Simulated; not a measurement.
Series: H-ended Ge [110] rods of face-fused adamantane cages. Isolated molecules, 0 K electronic values unless said otherwise. Each species was relaxed from one start; no search for lower structures was made at this level.

Computed with PBE-D3(BJ)/def2-SVP. All candidates: neutral, multiplicity 1.

```yaml
vertical ionisation energy (Delta-SCF): 6.87 eV
dipole_moment: 0.07 D
HOMO: -5.60 eV
```

Q: Which member has these values?
A. Ge18H24 rod of 3 cages
B. Ge10H16 rod of 1 cage
C. Ge14H20 rod of 2 cages
D. Ge26H32 rod of 5 cages

A: D, Ge26H32 rod of 5 cages. The others give Ge10H16 rod of 1 cage: 8.28 eV, 0.00 D, -6.53 eV; Ge14H20 rod of 2 cages: 7.68 eV, 0.00 D, -6.09 eV; Ge18H24 rod of 3 cages: 7.38 eV, 0.06 D, -5.91 eV
